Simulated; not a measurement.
Compare A (`C=C[SiH2][SnH3]`) with its isomer B (`C[SiH]1[CH2][SnH2]1`).

Computed with an electronic-structure code on PBE0-D4/def2-TZVP structures; ΔE is electronic, products minus reactants. CBS: MP2 limit from def2 TZ/QZ plus the TZ coupled-cluster correction, frozen cores. DFT in def2-TZVPP. B3LYP here is the variant with VWN-RPA as its local correlation; programs differ in this. def2 core potentials past Kr. For Sn outer-core shells are correlated without core-valence functions, which leaves a few kJ/mol of doubt a bond. One conformer a species, not always the lowest.

A:

```xyz
12

C     1.644   -0.863   -1.538
C     1.200    0.162   -0.815
Si   -0.606    0.533   -0.567
Sn   -1.268    0.165    1.885
H     0.966   -1.538   -2.052
H     2.704   -1.073   -1.650
H     1.931    0.801   -0.322
H    -1.409   -0.364   -1.442
H    -0.906    1.948   -0.922
H    -0.263    1.077    2.925
H    -1.107   -1.480    2.317
H    -2.885    0.633    2.181
```

B:

```xyz
12

C    -0.723   -1.775    0.654
Si    0.410   -0.626   -0.279
C    -0.299    0.884   -1.091
Sn    1.004    1.621    0.580
H    -0.157   -2.416    1.334
H    -1.448   -1.207    1.239
H    -1.270   -2.412   -0.048
H     1.463   -1.337   -1.049
H    -1.357    1.092   -0.944
H     0.031    1.141   -2.094
H     0.060    2.470    1.712
H     2.287    2.564   -0.014
```

Q: Which isomer does CCSD(T)/CBS put lower? Give the gap. (Best estimate.)

A: the program gave: B, by 18.0 kJ/mol.

Q: Give E(B) − E(A) in kJ/mol with B3LYP-D4, CCSD(T)/def2-TZVPP, B2PLYP, HF/def2-TZVPP, r2SCAN-D4, PBE0-D4, CCSD/def2-TZVPP. (Estimate.)

A: Computed: B3LYP-D4 -2.7, CCSD(T)/def2-TZVPP -10.5, B2PLYP -9.2, HF/def2-TZVPP 32.4, r2SCAN-D4 -24.5, PBE0-D4 -24.5, CCSD/def2-TZVPP -5.4. The order is the other way round with HF/def2-TZVPP.

Largest T1 diagnostic: 0.013.

In def2-TZVPP, CCSD(T) changes the Hartree–Fock value by −42.8 kJ/mol (the triples alone add −5.1 kJ/mol) and MP2 changes it by −60.8 kJ/mol.

Wall times of runs on species here (12 atoms): PBE0-D4/def2-TZVPP single point (2 runs), 2.3 to 3.9 s each; r2SCAN-D4/def2-TZVPP single point (2 runs), 2.7 to 6.5 s each; B3LYP-D4/def2-TZVPP single point (2 runs), 3.6 to 6.5 s each; PBE0-D4/def2-TZVP relaxation (2 runs), 23 to 37 s each; CCSD(T)/def2-TZVPP single point (2 runs), 64 s to 4.5 min each. They ran on 4 threads of Arm Neoverse V1 or Intel Xeon 6975P-C. The hosts were shared, so the times are rough. The program was a development build.
